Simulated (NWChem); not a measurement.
```
         SMILES  formula       geometry optimised at
-  ------------  -------  --------------------------
A            PP     P2H4  B3LYP/6-31G* (spherical d)
B  F[Te](F)(F)F     TeF4               PBE0/def2-SVP
C   [AlH2][PH2]    AlPH4  B3LYP/6-31G* (spherical d)
D            BP     BPH4  B3LYP/6-31G* (spherical d)
```

Question: Rank by lowest singlet excitation energy, lowest first, as NWChem gives it at PBE0/def2-SVPD, TDA; def2 core potentials past Kr.

Answer: C (4.48 eV), D (5.02 eV), A (5.65 eV), B (6.57 eV)
